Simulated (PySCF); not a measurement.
Cl4Hf, triplet, geometry from GFN2-xTB (such geometries of metal compounds can be far from the true shape) (here planar, while the real molecule is tetrahedral) (the triplet is an excited state: the ground state of HfCl4 is a closed-shell singlet) (core potentials on Hf).

PySCF was given this input:
```python
from pyscf import gto, scf

mol = gto.M(
    atom='''
Hf   -0.000000    0.000000   -0.000000
Cl    2.048759    0.843790   -0.624674
Cl    0.974361   -0.754255    1.944565
Cl   -0.974361    0.754255   -1.944565
Cl   -2.048759   -0.843790    0.624674
''',
    basis='def2-svp',
    ecp={'Hf': 'def2-svp'},
    charge=0,
    spin=2,
    verbose=4,
)

mf = scf.UHF(mol)
mf.kernel()
```

Q: What does this run give for the number of basis functions, dipole moment, nuclear repulsion energy, Mulliken (on the basis functions themselves) charges in atom order, HOMO energy?

A: 
- number of basis functions: 104
- dipole moment: 0.00 D
- nuclear repulsion energy: 441.9552 Eh
- Mulliken (on the basis functions themselves) charges in atom order: Hf1 1.02, Cl2 -0.25, Cl3 -0.25, Cl4 -0.25, Cl5 -0.25
- HOMO energy: -8.95 eV

These values belong to the state on which the SCF converged, which isn't shown to be the lowest.
